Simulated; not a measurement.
Results of a calculation; reference values are marked as such.
All-electron atom: Rg in [Rn] 5f14 6d10 7s1 (a chosen configuration; the ground configuration is not known). Code: a radial shooting solver on a logarithmic mesh with Libxc functionals. Model: Dirac Kohn-Sham, BP86, spin-unpolarised, spherical densities, finite nucleus; Fermi nuclear charge, rms radius 6.05 fm (estimated from 0.836 A^(1/3) + 0.57 fm).

Spin-orbit splittings of the eigenvalues, e(l+1/2) - e(l-1/2), with zeta = 2 splitting/(2l+1) and mean radii in bohr:

shell  occ.  splitting (eV)  zeta (eV)  <r> j=l-1/2  <r> j=l+1/2
2p        6           10300       6868      0.03186      0.04508
3p        6            2484       1656       0.1003       0.1239
3d       10           429.5      171.8       0.1056       0.1120
4p        6           704.6      469.7       0.2284       0.2715
4d       10           115.0      45.98       0.2630       0.2745
4f       14           33.67      9.621       0.2540       0.2593
5p        6           199.9      133.2       0.4699       0.5552
5d       10           28.45      11.38       0.5888       0.6146
5f       14           5.824      1.664       0.7233       0.7411
6p        6           39.96      26.64        1.023        1.266
6d       10           2.723      1.089        1.761        1.943

Timing: the run behind this took 0.28 s of wall time on one thread (processor not recorded).
